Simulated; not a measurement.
Q: Charge is removed step by step from the 6p down level of the radon ion Rn2+, starting from [Hg] 6p(up 3, down 1). Code: a radial shooting solver on a logarithmic mesh with Libxc functionals. Model: scalar-relativistic Kohn-Sham, LDA (Slater exchange, Perdew-Wang correlation), spin-polarised, spherical densities, point nucleus. At the starting occupation the eigenvalue is -24.520 eV. Estimate the energy to remove one whole electron from this level, the eigenvalue at the end, and how far E(n) bends from a straight line.

A: Delta-SCF 29.021 eV; final eigenvalue -33.602 eV; the deviation from the straight line is -1.135 eV at 0.5 electron removed, the largest on the grid computed. Slater's transition state (half an electron removed) gives 29.023 eV. Integrating minus the eigenvalue over the occupation (Janak's theorem) gives 29.036 eV. In this scalar-relativistic scheme the density is built from large components alone, so the theorem holds only approximately. The mean slope of the eigenvalue, de/dn, is 9.08 eV per electron. Ionisation energy of Rn2+ in the NIST Atomic Spectra Database: 29 eV (semi-empirical).

Beside tabulated values, note that scalar-relativistic runs lack spin-orbit coupling.

Time and hardware: 5 timed runs behind this needed 0.34 to 0.35 s of wall time each (median 0.35 s), on one thread (processor not recorded).
